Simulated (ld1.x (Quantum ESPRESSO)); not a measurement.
# What the settings do to the RRKJ potential of Yb (Z = 70)

Base potential:

ld1.x (Quantum ESPRESSO) 7.5 input, shortened:

```
&input
   title='Yb', zed=70., rel=1, dft='PBE', iswitch=3,
   config='[Xe] 4f14 5d0 6s0 6p0'
 /
 &inputp
   pseudotype=2, tm=.false., rho0=0.005, lloc=0,
   nlcc=.false.
 /
4
5P  2  1   6.00   0.00  1.65  1.65  0.0
5D  3  2   0.00   0.00  2.40  2.40  0.0
4F  4  3  14.00   0.00  0.90  0.90  0.0
5S  1  0   2.00   0.00  2.15  2.15  0.0
 &test
   configts(1)='4f14 5s2 5p6 5d0 6s0 6p0'
 /
```

All-electron outer shells of the reference configuration (PBE, scalar-relativistic, ld1.x):

```json
{"shell": "4p", "level (eV)": "-352.82", "outermost node (bohr)": "0.26", "outermost maximum (bohr)": "0.48"}
{"shell": "4d", "level (eV)": "-192.52", "outermost node (bohr)": "0.24", "outermost maximum (bohr)": "0.49"}
{"shell": "5s", "level (eV)": "-69.72", "outermost node (bohr)": "0.58", "outermost maximum (bohr)": "1.07"}
{"shell": "5p", "level (eV)": "-42.15", "outermost node (bohr)": "0.62", "outermost maximum (bohr)": "1.24"}
{"shell": "4f", "level (eV)": "-17.63", "outermost node (bohr)": "–", "outermost maximum (bohr)": "0.49"}
{"shell": "6s", "level (eV)": "-15.26", "outermost node (bohr)": "1.45", "outermost maximum (bohr)": "2.90"}
{"shell": "5d", "level (eV)": "-13.38", "outermost node (bohr)": "0.70", "outermost maximum (bohr)": "1.85"}
{"shell": "6p", "level (eV)": "-10.45", "outermost node (bohr)": "1.75", "outermost maximum (bohr)": "3.58"}
```

Cutoffs, loose and tight: the cutoffs (Ry, on a coarse ladder) from which the occupation-weighted sum of valence levels, in a spherical-Bessel basis at the reference potential, stays within 10 and 1 mRy of its value at 400 Ry. They do not see the model core or the augmentation charge, which bear on the density cutoff. Test errors are all-electron minus pseudo excitation energies from the reference, over the configurations 4f14 5s2 5p6 5d0 6s2 6p0; 4f14 5s2 5p6 5d0 6s1 6p0; 4f13 5s2 5p6 5d0 6s0 6p0; 4f14 5s2 5p5 5d0 6s2 6p0; 4f14 5s2 5p6 5d1 6s1 6p0; 4f14 5s2 5p6 5d1 6s0 6p0; 4f13 5s2 5p6 5d0 6s2 6p0. A dash means not determined; rows that change the core or the reference have their own tests. The largest error is taken over the tests solved by every variant that gives reliable tests at all: 4f13 5s2 5p6 5d0 6s0 6p0; 4f14 5s2 5p5 5d0 6s2 6p0; 4f14 5s2 5p6 5d0 6s1 6p0; 4f14 5s2 5p6 5d1 6s0 6p0.

A true bound ghost makes a file unfit for plane-wave use even where its test errors are small: the radial tests pick states by their node count and pass the ghost by. Where a test does run into it, the solver fails or the error is huge.

```tsv
change	outcome	cutoff, loose	cutoff, tight	bound ghosts	largest test error (meV)
base	generated	over 300 Ry	over 300 Ry	none	+5204
all radii scaled by about 0.74 (s 1.58, p 1.22, d 1.76, f 0.66 bohr)	failed: compute_phi: phi has nodes before r_c	–	–	–	–
all radii scaled by about 0.84 (s 1.80, p 1.38, d 2.00, f 0.76 bohr)	failed: compute_phi: phi has nodes before r_c	–	–	–	–
all radii scaled by about 1.04 (s 2.24, p 1.72, d 2.50, f 0.94 bohr)	generated	over 300 Ry	over 300 Ry	none	+5702
all radii scaled by about 1.08 (s 2.34, p 1.78, d 2.60, f 0.98 bohr)	generated	over 300 Ry	over 300 Ry	p	+6655
all radii scaled by about 1.18 (s 2.54, p 1.96, d 2.84, f 1.06 bohr)	failed: the pseudo-atom did not reach self-consistency	–	–	–	–
all radii scaled by about 1.32 (s 2.84, p 2.18, d 3.16, f 1.18 bohr)	failed: the pseudo-atom did not reach self-consistency	–	–	–	–
all radii scaled by about 1.37 (s 2.94, p 2.26, d 3.28, f 1.24 bohr)	failed: the pseudo-atom did not reach self-consistency	–	–	–	–
```

Task: What comes out with this change to the base: all radii scaled by about 0.90 (s 1.92, p 1.48, d 2.16, f 0.80 bohr)?

Result: outcome: generated; cutoff, loose: over 300 Ry; cutoff, tight: over 300 Ry; bound ghosts: none; largest test error (meV): +2900.

Task: What comes out with this change to the base: all radii scaled by about 1.25 (s 2.68, p 2.06, d 3.00, f 1.12 bohr)?

Result: outcome: failed: run_pseudo: Errors in PS-KS equation. Cause: the pseudo-atom solver did not find the valence states with the expected number of nodes, which is the usual sign of a ghost state.

Reading the sweep of the scale of all radii (base = 1) (base included, trends over the rows without a ghost): Bound ghosts are found at 1.08. The generation fails at 0.74, 0.84, 1.18, 1.25, 1.32, 1.37.

Run times: 10 timed runs behind this (6 unconverged or failed) lasted 0.2 to 6.5 s of wall time each (median 2.2 s), on one thread (processor not recorded).
